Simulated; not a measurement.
`N=C1OB1F` + NH₃ → `N=C1OB1N` + H–F  (ligand exchange at a B–F bond)

Gas-phase electronic energies from the program, PBE0-D4/def2-TZVP geometries. CCSD(T)/CBS is the MP2 limit (def2-TZVPP, def2-QZVPP) plus CCSD(T) − MP2 in def2-TZVPP, frozen cores. This one scheme is used for every species. Functionals use def2-TZVPP. One conformer a species, not always the lowest.

```
      level  ΔE (kcal/mol)
LDA (SPW92)            1.1
  revPBE-D4            2.7
     B97M-V            5.8
     B2PLYP            4.2
     r2SCAN            4.2
    r2SCANh            3.7
    r2SCAN0            3.0
      BHLYP            3.6
```

(1) What does CCSD(T)/CBS give? (An estimate is asked.)

Largest T1 diagnostic among the species: 0.016.

## Answers

(1) The calculation gave: +2.8 kcal/mol. The listed levels differ from it by -1.7, -0.1, 3.0, 1.4, 1.4, 0.9, 0.2, 0.8 kcal/mol.

From r2SCAN to r2SCAN0 (25 % exact exchange), in def2-TZVPP and without D4, ΔE moves by −1.2 kcal/mol. The D4 term adds −0.8 kcal/mol with B3LYP and −0.5 kcal/mol with PBE0; it sums over pairs of atoms, weighted by their polarisabilities, and B3LYP, whose exchange is more repulsive, gets the larger term. At CCSD(T), def2-SVP lies +2.8 kcal/mol from the extrapolated value and def2-TZVPP +0.8 kcal/mol.

B3LYP here is the variant with VWN-RPA as its local correlation; programs differ in this.

CCSD(T)/CBS has its own doubt, a few kJ/mol and more with outer-core shells, so smaller differences from it don't rank the levels.

Wall-clock times of runs on species here (2 to 8 atoms): revPBE-D4/def2-TZVPP single point (4 runs), 0.15 to 2.1 s each; PBE-D4/def2-TZVPP single point (4 runs), 0.2 to 2.6 s each; PBE0-D4/def2-TZVP relaxation (4 runs), 0.76 to 33 s each; PBE0-D4/def2-TZVP vibrational analysis (4 runs), 1.2 s to 1.9 min each. They ran on 2 threads of AMD EPYC 7R13 or Arm Neoverse V1 (where recorded). Some hosts were shared with other jobs. The program was a development build.
